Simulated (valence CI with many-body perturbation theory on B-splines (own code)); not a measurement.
**Cm64+ in brief**

Calculated by valence CI with perturbative core correlation (CI+MBPT): four valence electrons over a frozen Dirac-Fock core [Ar] 3d10, radial functions for each j: 9 s, 9 p, 8 d, 6 f, 3 g, 1 h, with the one-electron correlation potential Σ1, the two-electron term Σ2, the three-electron term Σ3, Breit, model QED; selected CI, second order for the rest, scaled by the run's own slope (own B-spline code, finite nucleus).

The last digits are not significant, and no measured levels were compared; by estimate large intervals hold to a few tenths of a per cent, small ones and those within an open d or f shell to about a per cent.

Levels are named by their leading jj configuration (3d3/2^4 stands for four electrons in 3d with j = 3/2), which in mixed levels can hold well under half, so a name can repeat and another be missing.

Rates and lifetimes use the calculated energies. Strong lines usually hold to 10 to 20 %, long lifetimes can be off by a factor of two.

Problem. What is the ground level?

Solution. (4s^2 4p1/2^2) J=0, composition 68 % 4s²4p² ³P + 32 % 4s²4p² ¹S.

Problem. Where does the other parity begin?

Solution. At (4s 4p1/2^2 4p3/2) J=2, 546.9 eV.

Problem. How well does LS coupling describe the low levels?

Solution. Among the lowest 20 levels the leading LS term, summed over configurations, holds 58 % on average. For single configurations the figures are 57 % in LS and 97 % in jj coupling. Terms mix most in the J = 2 level at 882.9 eV, where the leading one holds 26 %.

Problem. Name the longest-lived excited levels whose lifetime is computed, and their main decay.

Solution. (4s^2 4p1/2 4p3/2) J=2 at 393.5 eV lives 25.4 ns, mostly by E2 to (4s^2 4p1/2^2) J=0; (4s^2 4p1/2 4p3/2) J=1 at 387.5 eV lives 2.89 ns, mostly by M1 to (4s^2 4p1/2^2) J=0; (4s^2 4p3/2 4d5/2) J=4 at 1095.5 eV lives 1.51 ns, mostly by E1 to (4s 4p1/2^2 4d5/2) J=3.

Problem. What are the static dipole polarisabilities of the lowest levels?

Solution. (4s^2 4p1/2^2) J=0 0.00592 bohr³, of which the core gives 0.000567.

Problem. What is the ionisation energy?

Solution. 4793.3 eV; NIST lists 4791 ± 24 eV (theoretical).

Cost: the calculation behind this took 40 s of wall time on one thread of Arm Neoverse V2. The host was shared, so the time is rough.
